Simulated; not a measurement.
Md6+, 95 electrons, occupied as [Rn] 5f9.

All-electron calculation, scalar-relativistic Kohn-Sham, exchange-only r2SCAN, spin-polarised, spherical densities, finite nucleus; open shells are filled with parallel spins first (spin-orbit coupling, left out, can overturn this in heavy ions); meta-GGA in the generalised Kohn-Sham scheme; Fermi nuclear charge, rms radius 5.89 fm (estimated from 0.836 A^(1/3) + 0.57 fm). Program: a radial shooting solver on a logarithmic mesh with Libxc functionals.

Energy parts (eV):
part                   energy
total              -968672.61
kinetic            1190565.02
electron-nucleus  -2491463.66
Hartree             347227.35
exchange            -15001.33

Orbitals (lengths in bohr, moments of r in powers of bohr; <r^-3> diverges for s and p1/2):
orbital  occ.  eigenvalue (eV)  <r^-3>   <1/r>
1s down     1        -146455.3       -   146.7
1s up       1        -146455.3       -   146.7
2s up       1        -28530.68       -   34.68
2s down     1        -28530.68       -   34.68
2p up       3        -22838.77   71500   27.27
2p down     3        -22838.75   71500   27.27
3s up       1        -7496.363       -   12.65
3s down     1        -7495.055       -   12.66
3p up       3        -5944.891   18040   10.61
3p down     3        -5943.483   18040   10.61
3d up       5        -4785.525    1815   9.709
3d down     5        -4784.442    1816   9.711
4s up       1        -2084.111       -   5.544
4s down     1        -2083.510       -   5.541
4p up       3        -1577.698    4991   4.749
4p down     3        -1577.336    4986   4.748
4d up       5        -1133.457   466.7   4.278
4d down     5        -1132.971   466.3   4.277
4f up       7        -688.1463   107.7   3.933
4f down     7        -687.0560   107.6   3.933
5s up       1        -551.7204       -   2.553
5s down     1        -548.0200       -   2.565
5p up       3        -389.8878    1283   2.173
5p down     3        -384.9085    1298   2.183
5d up       5        -235.6145   103.4   1.844
5d down     5        -229.9155   104.5   1.851
6s up       1        -144.7564       -   1.147
6s down     1        -140.8257       -   1.129
6p up       3        -101.2719   255.0  0.9315
6p down     3         -98.7522   242.0  0.9138
5f up       7         -91.3799   15.12   1.386
5f down     2         -85.9692   14.91   1.373

The highest occupied level is 5f down at -85.969 eV. The electron density at the nucleus is 1.495e+07 e/bohr^3 (large components only). Spin moment in Bohr magnetons: 5. Summed over all electrons, <r^2> = 38.60 bohr^2, which gives a Langevin (diamagnetic) susceptibility term of -30.6 x 10^-6 cm^3/mol. For comparison, the ionisation energy in NIST's Atomic Spectra Database is 96 eV (theoretical). In exact Kohn-Sham theory the highest level is minus the ionisation energy, but local and semilocal functionals leave it too shallow, through self-interaction and a potential that decays too fast; potentials with the right tail come closer. The spin density at the nucleus is -19.4 e/bohr^3 (1s 0.1, 2s -3.4, 3s -57.8, 4s 72.4, 5s -202.2, 6s 171.5). The density falls to 0.001 e/bohr^3 at r = 2.91 bohr.

Time and hardware: the run behind this took 0.5 s (wall time) on one thread (processor not recorded).
